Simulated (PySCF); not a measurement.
Finite-field polarisability of Cu⁺ (copper, charge +1)

[Ar] 3d10, closed-shell 1S. All numbers are calculated (PySCF 2.14, scalar relativity through the core potential, in aug-cc-pwCVDZ-PP with ECP10MDF (6s6p5d3f, 70 functions)). Frozen: 3s2 3p6. Energy changes in a uniform field (μhartree):

```json
{"axis": "x", "F (au)": "0.0069", "HF": "-100.202", "MP2": "-136.317", "CCSD": "-120.790", "CCSD(T)": "-128.801"}
{"axis": "x", "F (au)": "0.0138", "HF": "-401.270", "MP2": "-546.444", "CCSD": "-484.154", "CCSD(T)": "-516.425"}
```

**Question.** Derive α along x at CCSD(T) from the two fields.

**Answer.** With ΔE = −αF²/2 − γF⁴/24, α = −(16 ΔE(F) − ΔE(2F))/(6F²) = 5.406 bohr³.

**Question.** And the mean polarisability at each level?

**Answer.** HF 4.208, MP2 5.722, CCSD 5.071, CCSD(T) 5.406 bohr³.

A double-zeta set is small for polarisabilities.
